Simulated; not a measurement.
Ideal-gas functions of AlH5S2Si, SMILES `[SiH3][S][AlH][SH]` at 298.15 K and 1 bar, from a frequency run at PBE0-D4/def2-TZVP.

Molar mass 124.24 g/mol, point group C1 (symmetry number 1), electronic degeneracy 1, moments of inertia 131.69, 324.475, 449.88 u Å². Harmonic wavenumbers (cm⁻¹, unscaled): 45, 90, 114, 181, 226, 424, 464, 508, 543, 568, 630, 651, 718, 928, 940, 953, 1977, 2216, 2229, 2250, 2705.

Use S(trans) = R[1.5 ln M + 2.5 ln T − 1.1517]; rotational temperatures θ = 24.2544 K / I; S(rot) = R[ln(√π/σ · √(T³/θAθBθC)) + 1.5]; for each mode x = 1.438777 ν̃/T, S = R[x/(eˣ − 1) − ln(1 − e⁻ˣ)] and H = RT x/(eˣ − 1); 1 cm⁻¹ = 0.0119627 kJ/mol; R = 8.31446 J/(mol·K).

**Question.** By hand: the entropy, in J/(mol·K).

**Answer.** Translation 169.0. Rotation: θ = 0.1842, 0.0747, 0.0539 K, giving 118.2. Vibration, mode by mode: 21.03, 15.31, 13.39, 9.70, 7.99, 3.68, 3.16, 2.67, 2.34, 2.13, 1.68, 1.55, 1.19, 0.52, 0.50, 0.47, 0.01, 0.00, 0.00, 0.00, 0.00, in all 87.3. Electronic 0.0. Sum 374.5 J/(mol·K).

**Question.** By hand: H − E and G − E in kJ/mol, counted from the electronic energy.

**Answer.** Zero-point energy ½ × 19360 × 0.0119627 = 115.8; thermal vibration 13.3; translation, rotation and pV give 4 RT = 9.9. H − E = 139.0 kJ/mol, and G − E = 139.0 − 298.15 × 374.5/1000 = 27.3 kJ/mol.

Vibration gives 23 % of the entropy, 49.7 J/(mol·K) of it from the modes under 150 cm⁻¹: soft modes count most, and the harmonic formula is weakest for them. The sum counts one conformer and one mirror image; others add a mixing term.

Wall-clock times of runs on this molecule (9 atoms): PBE0-D4/def2-TZVP relaxation, 53 s; PBE0-D4/def2-TZVP vibrational analysis, 3.4 min. They ran on 2 threads of Arm Neoverse V1. The hosts were shared, and the program was a development build.
